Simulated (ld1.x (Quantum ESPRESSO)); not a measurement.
## Transferability test, ultrasoft potential for americium

americium (Am), ultrasoft, made with ld1.x (Quantum ESPRESSO) 7.5 (LDA (PZ), scalar-relativistic). Core [Xe] 4f14 5d10, reference 5f7 6s2 6p6 6d0 7s1.5 7p0.5. Waves: 6s (bound): rcut 1.75, rcutus 1.90 bohr; 7s (bound): rcut 1.75, rcutus 1.90 bohr; 6p (bound): rcut 2.25, rcutus 2.65 bohr; 7p (bound): rcut 2.25, rcutus 2.65 bohr; 6d (bound, empty): rcut 2.25, rcutus 2.75 bohr; 6d channel at 1.45 Ry: rcut 2.25, rcutus 2.75 bohr; 5f (bound): rcut 1.05, rcutus 1.45 bohr; 5f channel at 4.7 Ry: rcut 1.05, rcutus 1.45 bohr. Local part: all-electron potential smoothed inside 1.25 bohr (lloc = -1). Core correction: none. Augmentation charge: PSQ, radius 1.00 bohr.

Energies are relative to the spin-unpolarised reference configuration 5f7 6s2 6p6 6d0 7s1.5 7p0.5; without spin polarisation the order of configurations can differ from experiment. Not all tests gave a result: test run stopped at test 8 of 9 (negative rho). The frozen-core shift is the all-electron ΔE with the core orbitals held at their reference shape minus the fully relaxed ΔE.

Its overlap operator is not positive definite in a basis up to 400 Ry (lowest eigenvalue p -0.25), so the file is unfit for use: the generalised eigenproblem breaks down once the basis is large enough, and its test numbers describe a broken file.

```json
{"valence configuration": "5f7 6s2 6p6 6d0 7s2 7p0", "charge": "0", "ΔE all-electron (eV)": "-1.561", "error AE − PS (meV)": "+1.4", "frozen-core shift (meV)": "-1.5"}
{"valence configuration": "5f7 6s2 6p6 6d0 7s1 7p0", "charge": "+1", "ΔE all-electron (eV)": "5.085", "error AE − PS (meV)": "-4.3", "frozen-core shift (meV)": "+4.6"}
{"valence configuration": "5f7 6s2 6p6 6d0 7s0 7p0", "charge": "+2", "ΔE all-electron (eV)": "17.225", "error AE − PS (meV)": "-13", "frozen-core shift (meV)": "+14"}
{"valence configuration": "5f6 6s2 6p6 6d0 7s2 7p0", "charge": "+1", "ΔE all-electron (eV)": "6.535", "error AE − PS (meV)": "-20", "frozen-core shift (meV)": "-29"}
{"valence configuration": "5f7 6s2 6p5 6d0 7s2 7p0", "charge": "+1", "ΔE all-electron (eV)": "26.123", "error AE − PS (meV)": "-52", "frozen-core shift (meV)": "+48"}
{"valence configuration": "5f6 6s2 6p6 6d0 7s0 7p0", "charge": "+3", "ΔE all-electron (eV)": "40.159", "error AE − PS (meV)": "-96", "frozen-core shift (meV)": "-13"}
{"valence configuration": "5f7 6s2 6p6 6d0.5 7s1.5 7p0", "charge": "0", "ΔE all-electron (eV)": "-0.194", "error AE − PS (meV)": "+0.4", "frozen-core shift (meV)": "-0.5"}
```

Levels in the configuration 5f7 6s2 6p6 6d0.5 7s1.5 7p0:

```tsv
level	all-electron (eV)	pseudo (eV)
5f	-2.434	-2.431
6s	-50.794	-50.789
6p	-22.769	-22.767
6d	-1.241	-1.241
7s	-3.994	-3.994
```

A variational frozen-core shift is positive and of second order in the change. This column holds negative values, so the frozen-core run of ld1.x carries numerical noise or an error of first order here, and the column gives no more than the rough size of the effect.

Note: ghost states, extra bound levels that the all-electron valence spectrum of the same l lacks: s at -363.7 eV, d at -85.3 eV (p not tested). A true bound ghost makes a file unfit for plane-wave use.

Cost: the calculation behind this took 4.3 s (wall time) on one thread (processor not recorded).
